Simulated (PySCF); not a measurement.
C4H8FSSi2 (doublet state).
Structure used (GFN2-xTB), in Å, numbered top down from 1:
```xyz
16
C4H8FSSi2 angstrom
C     -2.1209   -0.4137   -1.1366
C     -1.2523   -0.3162   -0.1444
C     -0.1586   -1.2912    0.2409
C      0.4425   -0.5063    1.4267
S      2.2399   -0.1667    1.2860
Si     2.3847    1.0031   -0.4975
Si    -0.8502    0.9056    1.2376
F     -0.3163    2.3584    0.7719
H     -2.1276   -1.2594   -1.8084
H     -2.8577    0.3495   -1.3213
H      0.5606   -1.4450   -0.5655
H     -0.5502   -2.2650    0.5362
H      0.3741   -1.0567    2.3642
H      3.4988    0.4746   -1.2691
H      2.4600    2.4245   -0.2082
H     -1.7344    1.2135    2.3437
```

The hyperfine couplings belong to this conformer and change with its torsions.

As a line formula: `C=C1C[C@@H](S[SiH2])[Si@H]1F` [radical].

Computed, not measured: UKS B3LYP, pcH-1 on C F H S Si, non-relativistic, mean-field spin-orbit, GIAO in PySCF. Geometry: GFN2-xTB, one conformer, isolated molecule. GFN2-xTB frequencies show an imaginary mode (22i cm⁻¹), so this geometry is no minimum at that level. A GFN2-xTB geometry isn't a minimum of the functional, and hyperfine couplings can be far from their values at a DFT geometry, by a factor of two or more for some ions and for spin on atoms past the first row. No stability test was run, so a lower SCF solution isn't excluded.

Task: Match the computed a_iso(29Si) values -465.8, -1.1 MHz with the sites Si6; Si7.

Result: 
```json
{"site": "Si6", "a_iso (MHz)": "-465.8", "ρ(0) (bohr⁻³)": "+0.5251", "position": "largest spin population", "distance from Si6 (Å)": "0.00", "spin population": "+0.90", "largest |T| (MHz)": "169.6"}
{"site": "Si7", "a_iso (MHz)": "-1.1", "ρ(0) (bohr⁻³)": "+0.0012", "position": "3 bonds from Si6", "distance from Si6 (Å)": "3.67", "spin population": "0.00", "largest |T| (MHz)": "0.5"}
```

ρ(0) is the spin density at the nucleus and T the dipolar tensor; a_iso includes a spin–orbit part; entries for several nuclei are means. The largest Mulliken spin populations are on Si6 (+0.90) and S5 (+0.06). Si6 is the only atom above +0.15. The angles at Si6 add up to 334.0°, so it is pyramidal.

Nuclei that the bonding pattern makes equivalent are averaged, as if the motion that swaps them (rotation, inversion, ring flip) were fast. The 1H value of +38.5 MHz is a mean of couplings from 20.3 to 56.7 MHz in this one geometry, not an average over conformers.

Hardware: one thread of an Arm Neoverse V2, shared host with 192 logical CPUs at a one-minute load of 66. Cost: 2.2 min of wall time (with the writing of density and orbital grids), 1.1 GiB resident at most.
